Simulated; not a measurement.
The lowest singlet and triplet of C5H5 (SMILES C1=C[CH+]C=C1); geometries from B3LYP-D3(BJ)/def2-TZVP, each state relaxed from the structure named, with no frequency check.
Singlet (charge 1, multiplicity 1):
```xyz
10

C     -0.573    -1.056     0.195
C     -1.240     0.071    -0.098
C     -0.241     1.103    -0.259
C      1.095     0.591    -0.057
C      0.960    -0.715     0.221
H     -0.973    -2.042     0.385
H     -2.303     0.212    -0.200
H     -0.467     2.137    -0.502
H      2.001     1.171    -0.125
H      1.734    -1.439     0.433
```

A positive gap puts the triplet lower; no zero-point energy. U- takes an unrestricted singlet (broken symmetry where lower, unprojected). The triplet is unrestricted in single-reference levels. Active spaces average the two states.

Cores are frozen in the correlated methods.

Codes used: the program with Gaussian orbitals. Each number belongs to the level named beside it.

**Question.** What gap E(singlet) − E(triplet), vertical, at the singlet's geometry does U-CCSD/cc-pVTZ (spin-contaminated) give?

**Answer.** -7.6 kcal/mol

**Question.** Give the gap E(singlet) − E(triplet), vertical, at the singlet's geometry at the level U-CCSD(T)/cc-pVTZ (spin-contaminated).

**Answer.** -6.8 kcal/mol

**Question.** What gap E(singlet) − E(triplet), vertical, at the singlet's geometry does FIC-MRCISD+Q on SA-CASSCF(4,5)/cc-pVTZ give?

**Answer.** -10.0 kcal/mol

Doubts at one or more of the structures used: T1 above 0.05 (U-CCSD/cc-pVTZ (spin-contaminated), U-CCSD(T)/cc-pVTZ (spin-contaminated)).
